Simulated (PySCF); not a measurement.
Pu⁺: excitation energy

Pu⁺ [Rn] 5f6 7s1 (8F) → Pu⁺ [Rn] 5f6 6d1 (high-spin determinant), as a difference of total energies. Calculation: PySCF 2.14, in cc-pVDZ-X2C (9s8p6d4f1g, 100 functions); scalar relativity by spin-free X2C-1e. Correlated levels: valence: [Xe] 4f14 5d10 frozen. The calculations carry no spin-orbit coupling.

| method | excitation energy (eV) |
| --- | --- |
| UHF | 1.533 |
| MP2 (valence) | 1.852 |
| SCS-MP2 (valence) | 1.773 |
| CCSD (valence) | 1.793 |
| CCSD(T) (valence) | 1.825 |

**Question.** How much does correlation contribute at CCSD(T) (valence)?

**Answer.** 1.825 − (1.533) = 0.292 eV, measured against UHF.

A first-order spin-orbit estimate (lowest level to lowest level, LS coupling) adds -0.209 eV.

One determinant can mix LS terms or lose the atom's symmetry, so its energy needn't be that of a pure term.
